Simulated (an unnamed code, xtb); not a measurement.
Pulling on the Al1–H2 bond in AlH6N (SMILES N.[AlH3]) (multiplicity 1 held, fragments rigid). Energies count from the point at 1.597 Å.
Geometry at that point (charge 0, multiplicity 1):
```xyz
8

Al    -0.6463    -0.1085     0.4767
H      0.0671    -0.8154     1.7178
H     -1.0928     1.4142     0.6527
H     -1.5252    -1.0271    -0.4891
N      1.0080     0.1692    -0.7435
H      0.7469     0.6228    -1.6143
H      1.4448    -0.7187    -0.9734
H      1.7049     0.7502    -0.2863
```

Restricted levels (R-, RO-) in cc, def2 and unpolarised 6-31G sets keep to the state of the molecule at rest. U- levels take the lowest unrestricted solution at each point, which mixes spins at long bonds. Active spaces are followed from a long bond inwards. Left out are points that failed, MP2 points that dive below the minimum, coupled-cluster points behind a jump of the amplitudes or a sharp parting from full CI or MRCI, small-basis points behind a change of solution, and semi-empirical points at long bonds. Curves can end on different states.

Cores are frozen in the correlated methods.

The values were computed with the unnamed code; xtb for the GFN methods.  The GFN methods have no spin term and hold the electronic entropy of 300 K.

Energies in kcal/mol.

| R (Å) | GFN2-xTB | U-HF/cc-pV(D+d)Z | R-CCSD/cc-pV(D+d)Z | CASSCF(2,2)/cc-pV(D+d)Z | FIC-MRCISD on CASSCF(2,2)/cc-pV(D+d)Z | FIC-MRCISD+Q on CASSCF(2,2)/cc-pV(D+d)Z |
|---|---|---|---|---|---|---|
| 1.277 | 19.0 | 24.4 | 23.7 | 25.6 | 23.9 | 23.7 |
| 1.437 | 2.5 | 4.9 | 4.7 | 5.8 | 4.8 | 4.7 |
| 1.597 | 0.0 | 0.0 | 0.0 | 0.0 | 0.0 | 0.0 |
| 1.756 | 2.9 | 3.0 | 3.0 | 1.8 | 2.8 | 3.0 |
| 1.916 | 8.0 | 10.3 | 10.0 | 7.5 | 9.5 | 9.9 |
| 2.155 | 17.6 | 24.6 | 23.5 | 19.3 | 22.6 | 23.2 |
| 2.395 | 28.5 | 40.1 | 37.6 | 31.7 | 36.2 | 37.0 |
| 2.794 | 47.8 | 58.8 | 58.1 | 50.1 | 55.9 | 56.9 |
| 3.193 | 66.3 | 66.6 | 73.4 | 63.7 | 70.2 | 71.2 |
| 3.672 | 85.1 | [?] | 85.0 | 73.4 | 80.2 | 81.3 |
| 4.311 | 101.3 | 71.3 | 91.9 | 78.4 | 85.4 | 86.5 |
| 5.109 | left out | [?] | 94.4 | 79.8 | 86.9 | 87.9 |

Q: What belongs in the gaps?

A: 
- 5.109, U-HF/cc-pV(D+d)Z: 71.6
- 3.672, U-HF/cc-pV(D+d)Z: 70.0

Doubts at one or more of the structures used: a spin-contaminated determinant (U-HF/cc-pV(D+d)Z); a restricted determinant that unrestricted orbitals would lower (R-CCSD/cc-pV(D+d)Z); other coupled-cluster roots lie near (R-CCSD/cc-pV(D+d)Z); T1 above 0.05 (R-CCSD/cc-pV(D+d)Z).
